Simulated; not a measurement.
Basis-set extrapolation for CH7ClSi3 (`C[Si]1(Cl)[SiH2][SiH2]1`) (PBE0-D4/def2-TZVP geometry, frozen core). Multiplicity 1, RHF reference.

|  | def2-TZVPP | def2-QZVPP |
| --- | --- | --- |
| HF | -1368.314544 | -1368.355118 |
| MP2 correlation | -0.726688 | -0.785029 |
| CCSD(T) correlation | -0.836257 | not run |

Energies in hartree. Use E(X) = E(∞) + A·exp(−7.88·√X) for Hartree–Fock and E(X) = E(∞) + B·X^(−2.97) for correlation, with X = 3 and 4, and add CCSD(T) minus MP2 of the smaller set to the MP2 limit.

**Question.** What is the CCSD(T) energy at the basis-set limit?

**Answer.** HF limit: -1368.355118 + (-0.040574) × 0.13774 = -1368.36071. MP2 limit: -0.785029 + (-0.058341) × 0.74074 = -0.82824. Higher-order term: -0.836257 − (-0.726688) = -0.10957. Total: -1369.29852 hartree, 387.8 kJ/mol below CCSD(T)/def2-TZVPP.

Wall-clock times of runs on this molecule (12 atoms): PBE0-D4/def2-TZVPP single point, 2.2 s; CCSD(T)/def2-TZVPP single point, 78 s. They ran on 4 threads of AMD EPYC 9R45. The hosts were shared, so the times are rough. The program was a development build.
